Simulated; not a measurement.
Reaction (ligand exchange at the Si–N bond): `N[SiH2]N[SiH2]O` + CH₃OH → `CO[SiH2]N[SiH2]O` + NH₃

Computed with an electronic-structure code on PBE0-D4/def2-TZVP structures; ΔE is electronic, products minus reactants. CCSD(T)/CBS is the MP2 limit (def2-TZVPP, def2-QZVPP) plus CCSD(T) − MP2 in def2-TZVPP, frozen cores. This one scheme is used for every species. DFT in def2-TZVPP. B3LYP here is the variant with VWN-RPA as its local correlation; programs differ in this. Each species was taken in one conformer, which may not be the lowest.

```json
{"level": "B3LYP-D4", "ΔE (eV)": "-0.51"}
{"level": "B2PLYP", "ΔE (eV)": "-0.46"}
{"level": "MP2/def2-TZVPP", "ΔE (eV)": "-0.50"}
{"level": "HF/CBS(def2)", "ΔE (eV)": "-0.43"}
```

Problem. What does CCSD(T)/CBS give? (Estimate.)

Solution. Computed: -0.48 eV. The listed levels differ from it by -0.03, 0.02, -0.02, 0.05 eV.

Largest T1 diagnostic among the species: 0.011.

The D4 term adds −0.09 eV with B3LYP and −0.05 eV with PBE0; it sums over pairs of atoms, weighted by their polarisabilities, and B3LYP, whose exchange is more repulsive, gets the larger term. In def2-TZVPP, CCSD(T) changes the Hartree–Fock value by −0.06 eV (the triples alone add −0.02 eV) and MP2 changes it by −0.06 eV.

CCSD(T)/CBS has its own doubt, a few kJ/mol and more with outer-core shells, so smaller differences from it don't rank the levels.

Wall times of runs on species here (4 to 15 atoms): PBE0-D4/def2-TZVPP single point (4 runs), 0.46 to 4.1 s each on 2 to 4 threads, plus one NVIDIA H100 GPU for one of the runs; CCSD(T)/def2-QZVPP single point (2 runs), 10 to 87 s each on 2 threads. They ran on AMD EPYC 7R13 or Arm Neoverse V1 (where recorded). Some hosts and some GPUs were shared, so the times are rough. The program was a development build.
